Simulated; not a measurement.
Correlation energies from several functionals, in hartree. Species: V19+ [He] 2s2; Cs [Xe] 6s1; Re2+ [Xe] 4f14 5d5; B+ [He] 2s2. Method: non-relativistic Kohn-Sham, exchange-only PBE, spin-polarised, spherical densities, point nucleus; computed with a radial shooting solver on a logarithmic mesh with Libxc functionals. Every spin shell is full or empty, so the densities are truly spherical. Functionals are evaluated on that one density, not self-consistently.

functional      V19+       Cs     Re2+         B+
PW92        -0.43048  -5.2557  -7.5855   -0.25182
Wigner      -0.21917  -2.9008  -3.8528   -0.19338
Chachiyo    -0.42591  -5.1884  -7.4977   -0.24619
PBEsol      -0.13863  -3.3384  -4.9661   -0.11215
P86         -0.22960  -3.3541  -4.9761   -0.10056
PW91        -0.14113  -3.1886  -4.7609   -0.10216
AM05        -0.37789  -4.9020  -7.1440   -0.22066
TPSS        -0.11232  -2.9537  -4.4264  -0.092993
B95         -0.18743  -3.6109  -5.4918   -0.10574

Timing: 4 timed runs behind this needed 0.08 to 0.3 s of wall time each, on one thread (processor not recorded).
